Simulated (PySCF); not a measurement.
C₂H₇GeP.
Z-matrix (Å and degrees, PBE0-D3(BJ)/def2-SVP geometry), rows numbered from 1:
```
C 
C   1  1.3361
Ge  2  1.9390  1  122.96
P   3  2.3309  2  112.79  1  -113.96
H   1  1.0961  2  121.97  3   178.96
H   1  1.0960  2  121.94  3    -0.98
H   2  1.0974  1  119.08  3  -178.88
H   3  1.5412  2  108.51  1     5.92
H   3  1.5419  2  110.83  1   126.25
H   4  1.4294  3   93.39  2    40.62
H   4  1.4304  3   93.17  2   -52.70
```

The calculation used delta-SCF UKS SCAN, pcX-2 on the ionised atom, pcseg-1 elsewhere, spin-free X2C in PySCF. These are vertical core ionisation energies against the vacuum level, from separate self-consistent calculations with and without the core hole.

Some binding energies are withheld.

```csv
atom(s),bonded to,level,binding energy (eV)
C1,C (double bond) and 2 H,C 1s,?
C2,"C (double bond), H and Ge",C 1s,290.22
P4,2 H and Ge,P 1s,2149.69
P4,2 H and Ge,P 2p3/2,?
```

(1) Fill in P 2p3/2 for P4.

(2) What is the C 1s binding energy of C1?

Results:

(1) 136.15 eV (three-coordinate phosphorus), with 2p1/2 at 137.04 eV.

(2) 290.35 eV (terminal =CH2 carbon). The other listed C 1s value is that of C2; the shift against it is +0.13 eV.

The 2 C 1s values lie within 0.13 eV of each other; Gaussian lines of 0.5 eV full width would blend them into one maximum.

Question: Which effective nuclear charge Zeff reproduces each element's mean 1s value in the hydrogen-like formula E = 13.606 eV × Zeff²?

Answer: C (Z = 6): mean 290.3 eV, Zeff = 4.62, Z − Zeff = 1.38; P (Z = 15): mean 2149.7 eV, Zeff = 12.57, Z − Zeff = 2.43. Means run over the listed sites, weighted by atom count.

For 2p shells one spin-free hole was relaxed; a mean-field spin–orbit operator and the ground-state splitting of the three 2p orbitals were then diagonalised within the shell. The shell's mean is (2 × 2p3/2 + 2p1/2)/3, and the degeneracies 2j + 1 give areas of 2:1. 2p1/2 minus 2p3/2 (ligand field included): P 0.89 eV. No level of germanium is listed. Isolated species at its PBE0-D3(BJ)/def2-SVP geometry (one conformer only).

On x86-64 server, one thread, no GPU, shared host, this took 64 s wall.
